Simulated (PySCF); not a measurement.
C$_{4}$H$_{10}$AlO (SMILES [CH3][Al+][O]C(C)C), charge +1, singlet, geometry from GFN2-xTB (such geometries of metal compounds can be far from the true shape).

PySCF was given this input:
```python
from pyscf import gto, scf, cc

mol = gto.M(
    atom='''
Al   -0.10419977    0.57140530    1.33762439
C     0.04078877    1.18229227    3.19981155
H    -0.30812157    0.38742778    3.87011631
H    -0.57948601    2.07712581    3.33464422
H     1.08729508    1.42193573    3.42335730
O    -0.27442005    0.10268506   -0.18883442
C    -0.29740402   -0.40019465   -1.55155279
C    -0.34774280   -1.91414823   -1.49477208
C     0.92943384    0.12622446   -2.26953104
H    -1.21049240   -0.00054383   -2.00403294
H     0.55605354   -2.30441084   -1.02986935
H    -0.42551766   -2.31544039   -2.50181994
H    -1.21303812   -2.24442293   -0.92311787
H     0.94998055    1.21394957   -2.23989584
H     1.83408505   -0.25974759   -1.80261832
H     0.90874425   -0.19066576   -3.30893904
''',
    basis='sto-3g',
    charge=1,
    verbose=4,
)

mf = scf.RHF(mol)
mf.kernel()

mycc = cc.CCSD(mf, frozen=11)
mycc.kernel()
print('E(CCSD) = %.10f' % mycc.e_tot)
mf.analyze()
```

**Question.** Estimate the total energy that CCSD/STO-3G (PySCF) returns for this input.

**Answer.** -937.109937 Ry

**Question.** What is the computed MP2 correlation energy (CCSD/STO-3G)?

**Answer.** -0.2635 Eh

**Question.** What SCF-reference HOMO energy does CCSD/STO-3G give?

**Answer.** -14.29 eV

**Question.** Predict the SCF-reference HOMO-LUMO gap from CCSD/STO-3G.

**Answer.** 15.39 eV

**Question.** Give the nuclear repulsion energy at the level CCSD/STO-3G.

**Answer.** 276.9615 Eh

**Question.** Predict the number of basis functions from CCSD/STO-3G.

**Answer.** 44
